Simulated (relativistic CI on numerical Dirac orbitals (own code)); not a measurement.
## Forbidden transitions in Fl⁵⁶⁺

These numbers are calculated, not measured: Dirac-Coulomb-Breit CI, KLI orbitals optimised for each configuration, model QED (radiative potential, 1s self-energy scaled to tabulated hydrogen-like ionisation energies up to Z = 110 and extrapolated), unscaled Slater integrals (own radial code, finite nucleus).

Configurations in the expansion (outside the closed core [Ar] 3d10): 4s2 4p6 4d10 4f12, 4s2 4p6 4d9 4f13, 4s2 4p6 4d10 4f11 5s, 4s2 4p6 4d8 4f14, 4s2 4p6 4d10 4f10 5s2, 4s2 4p5 4d10 4f13, 4s2 4p6 4d10 4f11 5p, 4s2 4p6 4d10 4f10 5s 5p, 4s2 4p6 4d9 4f12 5s, 4s2 4p6 4d9 4f11 5s2, 4s2 4p6 4d10 4f11 5d, 4s2 4p4 4d10 4f14, 4s2 4p6 4d8 4f13 5s, 4s2 4p6 4d10 4f10 5s 5d, 4s2 4p6 4d10 4f10 5p2, 4s 4p6 4d10 4f13, 4s2 4p6 4d9 4f12 5p, 4s2 4p6 4d10 4f11 5f, 4s2 4p5 4d9 4f14, 4s2 4p6 4d10 4f11 6s, 4s2 4p6 4d10 4f11 5g, 4s2 4p6 4d8 4f13 5d, 4s2 4p5 4d10 4f11 5s2, 4s2 4p5 4d10 4f12 5s, 4p6 4d10 4f14, 4s2 4p6 4d10 4f11 6d, 4s 4p6 4d9 4f14, 4s2 4p6 4d10 4f11 7s, 4s2 4p4 4d10 4f13 5s, 4s2 4p4 4d10 4f13 5p, 4s 4p5 4d10 4f14, 4p6 4d10 4f13 5s. Levels of other configurations are missing.

```
λ vac (nm)                            Lower                             Upper  Type   A (s⁻¹)        gf  Branching (%)
    22.968       4s2 4p6 4d10 4f12 3H_6 [1]        4s2 4p6 4d10 4f12 1I_6 [9]    M1  1.94e+05  2.00e-05           98.9
    24.569  4s2 4p6 4d10 4f11 5s 3K°_8 [31]   4s2 4p6 4d10 4f11 5s 1L°_8 [81]    M1  4.24e+05  6.52e-05           49.6
    24.612  4s2 4p6 4d10 4f11 5s 5I°_8 [14]   4s2 4p6 4d10 4f11 5s 3K°_8 [31]    M1  4.67e+05  7.22e-05           98.8
    25.848  4s2 4p6 4d10 4f11 5s 5G°_5 [38]   4s2 4p6 4d10 4f11 5s 3F°_4 [83]    M1  1.12e+06  1.01e-04            2.4
    26.132       4s2 4p6 4d10 4f12 3F_3 [7]       4s2 4p6 4d10 4f12 3F_2 [12]    M1  8.98e+05  4.60e-05           67.5
    26.854  4s2 4p6 4d10 4f11 5s 5I°_5 [66]  4s2 4p6 4d10 4f11 5s 3H°_4 [110]    M1  1.34e+06  1.30e-04            3.7
    27.683  4s2 4p6 4d10 4f11 5s 5I°_7 [26]   4s2 4p6 4d10 4f11 5s 5I°_6 [67]    M1  1.62e+06  2.42e-04            5.0
    27.927  4s2 4p6 4d10 4f11 5s 3H°_6 [18]   4s2 4p6 4d10 4f11 5s 5G°_5 [38]    M1  6.39e+05  8.22e-05            6.4
    28.276       4s2 4p6 4d10 4f12 3H_5 [5]       4s2 4p6 4d10 4f12 3H_4 [11]    M1  1.01e+06  1.09e-04           79.4
    28.377  4s2 4p6 4d10 4f11 5s 3G°_5 [16]   4s2 4p6 4d10 4f11 5s 5F°_4 [32]    M1  7.10e+05  7.72e-05            3.7
    28.931       4s2 4p6 4d10 4f12 3F_4 [2]        4s2 4p6 4d10 4f12 3F_3 [7]    M1  6.38e+05  5.61e-05           87.6
    29.457  4s2 4p6 4d10 4f11 5s 3H°_4 [29]   4s2 4p6 4d10 4f11 5s 5I°_4 [69]    M1  6.66e+05  7.80e-05            3.8
    29.483       4s2 4p6 4d10 4f12 3F_4 [2]        4s2 4p6 4d10 4f12 1G_4 [6]    M1  3.87e+05  4.54e-05           99.9
    29.666       4s2 4p6 4d10 4f12 1D_2 [3]        4s2 4p6 4d10 4f12 3P_2 [8]    M1  5.25e+05  3.46e-05           99.4
    29.776  4s2 4p6 4d10 4f11 5s 5I°_8 [14]   4s2 4p6 4d10 4f11 5s 5I°_7 [26]    M1  1.06e+06  2.11e-04           40.4
    29.995       4s2 4p6 4d10 4f12 3H_6 [1]        4s2 4p6 4d10 4f12 3H_5 [5]    M1  8.93e+05  1.32e-04           96.7
    30.194  4s2 4p6 4d10 4f11 5s 3G°_5 [16]   4s2 4p6 4d10 4f11 5s 5F°_5 [28]    M1  4.95e+05  7.44e-05            4.5
    30.222       4s2 4p6 4d10 4f12 1G_4 [6]       4s2 4p6 4d10 4f12 3H_4 [11]    M1  2.40e+05  2.96e-05           18.8
    31.125  4s2 4p6 4d10 4f11 5s 3I°_7 [15]   4s2 4p6 4d10 4f11 5s 5I°_6 [27]    M1  1.02e+06  1.93e-04           35.7
    31.322  4s2 4p6 4d10 4f11 5s 3F°_4 [17]   4s2 4p6 4d10 4f11 5s 3H°_4 [29]    M1  4.51e+05  5.96e-05            2.5
```

Terms are leading LS components. Brackets give the number of a level in order of energy, since labels repeat. The list gives strong lines, with weight on those to low levels, among the lowest 400 of 9992 levels, so that lines to higher ones, which can be the strongest, are missing. Levels whose partners in the same complex of configurations lie outside the list can be far off, and so can their lines. Rates are taken at the computed energies, electric ones in the length gauge.

At this charge energies of transitions that change n are usually good to better than 1 %, and those within a shell (Δn = 0) to a few per cent.

Q: From the table, what is the radiative lifetime of 4s2 4p6 4d10 4f12 3H_4?

A: The listed rates from this level add up to about 1.25e+06 s⁻¹, 98 % of its decay; with all channels τ = 7.83e-07 s.

LS names give the leading component of a level, which can be under half, so a name can repeat, a term be missing and a line seem to break the LS rules.

Time and hardware: the calculation behind this took 14 s of wall time on one thread (processor not recorded).
